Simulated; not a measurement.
Species: [Ni(OH)2] (charge 0, multiplicity 3).

**Question.** Give a relaxed geometry from r2SCAN-D4/def2-SVP.

**Answer.** Several could match; the one computed here: the end point of this relaxation (other conformers can exist).
Z-matrix (Å, degrees):
```
Ni
O 1 1.7177
H 2 0.9617 1 133.15
O 1 1.7177 2 170.19 3 -46.72
H 4 0.9617 1 133.13 2 -46.59
```
